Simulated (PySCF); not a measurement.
Intended: C$_{2}$H$_{4}$O$_{2}$, charge -1, doublet, at a GFN2-xTB geometry (a state made from the parent by changing its charge; the spin is typed, not shown lowest), HF/cc-pVDZ (PySCF).

PySCF was given this input:
```python
from pyscf import gto, scf

mol = gto.Mole()
mol.atom = '''
    C    -1.35694313   -0.34695005   -0.01470161
    O    -0.11621097   -0.92096213   -0.20521993
    C     1.01595326    0.07657087   -0.15725667
    O     0.77579441    1.25696160    0.28556146
    H    -1.96902920   -0.39407010   -0.93383438
    H    -1.90675889   -0.86419747    0.79042516
    H    -1.21390419    0.70871758    0.26674643
    H     1.85896390   -0.51617084    0.26568012
'''
mol.basis = 'cc-pvdz'
mol.charge = -1
mol.spin = 1
mol.verbose = 4
mol.build()

mf = scf.RHF(mol)
mf.kernel()
mf.analyze()
```

What the program printed (banner, timings and long lists left out):

```
PySCF version 2.14.0

[INPUT] verbose = 4
[INPUT] num. atoms = 8
[INPUT] num. electrons = 33
[INPUT] charge = -1
[INPUT] spin (= nelec alpha-beta = 2S) = 1
[INPUT] symmetry False subgroup None
[INPUT] Mole.unit = angstrom
[INPUT] Symbol           X                Y                Z      unit          X                Y                Z       unit  Magmom
[...]
nuclear repulsion = 118.395695837359
number of shells = 32
number of NR pGTOs = 132
number of NR cGTOs = 76
basis = cc-pvdz
ecp = {}

******** <class 'pyscf.scf.rohf.ROHF'> ********
method = ROHF
initial guess = minao
damping factor = 0
level_shift factor = 0
DIIS = <class 'pyscf.scf.diis.CDIIS'>
diis_start_cycle = 1
diis_space = 8
diis_damp = 0
SCF conv_tol = 1e-09
SCF conv_tol_grad = None
SCF max_cycles = 50
direct_scf = True
direct_scf_tol = 1e-13
num. doubly occ = 16  num. singly occ = 1
Set gradient conv threshold to 3.16228e-05
init E= -227.985809570555
[...]
cycle= 1 E= -227.566587167794  delta_E= 0.419  |g|= 0.774  |ddm|= 1.93
[...]
cycle= 2 E= -227.631738519644  delta_E= -0.0652  |g|= 0.576  |ddm|= 0.75
[...]
cycle= 3 E= -227.700482192278  delta_E= -0.0687  |g|= 0.0882  |ddm|=  0.4
[...]
cycle= 4 E= -227.702518369371  delta_E= -0.00204  |g|= 0.0348  |ddm|= 0.0731
[...]
cycle= 5 E= -227.702938382797  delta_E= -0.00042  |g|= 0.0103  |ddm|= 0.0298
[...]
cycle= 6 E= -227.703011071565  delta_E= -7.27e-05  |g|= 0.00507  |ddm|= 0.0152
[...]
cycle= 7 E= -227.703033914972  delta_E= -2.28e-05  |g|= 0.00247  |ddm|= 0.00901
[...]
cycle= 8 E= -227.70304157907  delta_E= -7.66e-06  |g|= 0.000858  |ddm|= 0.00663
[...]
cycle= 9 E= -227.703042585755  delta_E= -1.01e-06  |g|= 0.0002  |ddm|= 0.00265
[...]
cycle= 10 E= -227.703042630612  delta_E= -4.49e-08  |g|= 4.72e-05  |ddm|= 0.000777
[...]
cycle= 11 E= -227.703042632757  delta_E= -2.15e-09  |g|= 1.66e-05  |ddm|= 0.000322
[...]
cycle= 12 E= -227.703042632992  delta_E= -2.35e-10  |g|= 6.14e-06  |ddm|= 0.000134
[...]
Extra cycle  E= -227.70304263302  delta_E= -2.77e-11  |g|= 3.24e-06  |ddm|= 3.92e-05
converged SCF energy = -227.70304263302
**** SCF Summaries ****
Total Energy =                        -227.703042633019663
Nuclear Repulsion Energy =             118.395695837358730
One-electron Energy =                 -555.056801168294442
Two-electron Energy =                  208.958062697916063
Two-electron Coulomb Energy =          237.482611216592943
DFT Exchange-Correlation Energy =      -28.524548518676880
HOMO-LUMO gap [eV] =                     4.404276284009923
**** MO energy ****
                Roothaan           | alpha              | beta
[...]
 ** Mulliken pop on meta-lowdin orthogonal AOs  **
 ** Mulliken pop  **
 ** Mulliken atomic charges  **
charge of    0C =      0.00328
charge of    1O =     -0.55398
charge of    2C =      0.19457
charge of    3O =     -0.76098
charge of    4H =      0.01938
charge of    5H =      0.02344
charge of    6H =      0.09243
charge of    7H =     -0.01813

WARN: System has nonzero charge -1; the dipole moment is origin-dependent.
Location of origin: [0. 0. 0.]

Dipole moment(X, Y, Z, Debye): -2.57117, -1.83690, -0.01339
```

Question: Diagnose this run.

Answer: A restricted method was typed for an open shell. The run ends without an error, but with the result of another method (restricted open-shell): -227.70304 Eh against -227.70782 Eh for the correct input (3.00 kcal/mol). Signs: <S^2> 0.75 in place of 0.76. Mend: use the unrestricted one.
```diff
-mf = scf.RHF(mol)
+mf = scf.UHF(mol)
 mf.kernel()
```
